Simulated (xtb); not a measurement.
H6O7Si2, charge -1, doublet, at a GFN2-xTB geometry (a state made from the parent by changing its charge; the spin is typed, not shown lowest), atoms displaced at random by about 0.06 Å a coordinate; GFN2-xTB (xtb).

Starting point, a job that works:

The xtb input:
```
$ xtb mol.xyz --gfn 2 --chrg -1 --uhf 1 --opt --json

# file mol.xyz
15

O      2.82917907     0.31665134     0.54795106
Si     1.21053795    -0.31035905     0.17595646
O      1.51965743    -1.47117661    -0.58402073
O      0.67169891    -0.74629983     1.77729499
O      0.34869691     0.78039737    -0.43787814
Si    -1.40367695     0.46477364    -0.66089080
O     -1.83647170     2.10502257    -0.40713779
O     -1.12646011    -1.29237467    -0.98917229
O     -1.85889211     0.06170207     0.91682735
H      3.32275371     0.11757408    -0.14114484
H      0.52216849    -1.73687072    -1.08222882
H     -0.17312197    -0.47481574     1.74439512
H     -1.07609841     2.54362414    -0.15345411
H     -1.30323848    -1.84489160    -0.31924941
H     -2.22506526     0.72890984     1.41132065
```

It converges to -35.47681 Eh.

Edit:
```diff
-$ xtb mol.xyz --gfn 2 --chrg -1 --uhf 1 --opt --json
+$ xtb mol.xyz --gfn 2 --chrg -1 --uhf 1 --opt --optimise --json
```

Problem. Predict the outcome of the edited job.

Solution. An option is misspelt. The program ignores the option; the run is otherwise unchanged.

Edit:
```diff
-$ xtb mol.xyz --gfn 2 --chrg -1 --uhf 1 --opt --json
+$ xtb mol.xyz --gfn 2 --chrg -1 --uhf 1 --opt --iterations 3 --json
```

Problem. What does the program do after this edit?

Solution. --iterations 3 is too few SCF cycles. The run doesn't converge: `-1- scf: Self consistent charge iterator did not converge`.

Edit:
```diff
-$ xtb mol.xyz --gfn 2 --chrg -1 --uhf 1 --opt --json
+$ xtb mol.xyz --gfn 3 --chrg -1 --uhf 1 --opt --json
```

Problem. What does the program do after this edit?

Solution. --gfn 3 names no method. The program accepts it and gives the same energy as the correct input, -35.47681 Eh, so here the slip does no harm.
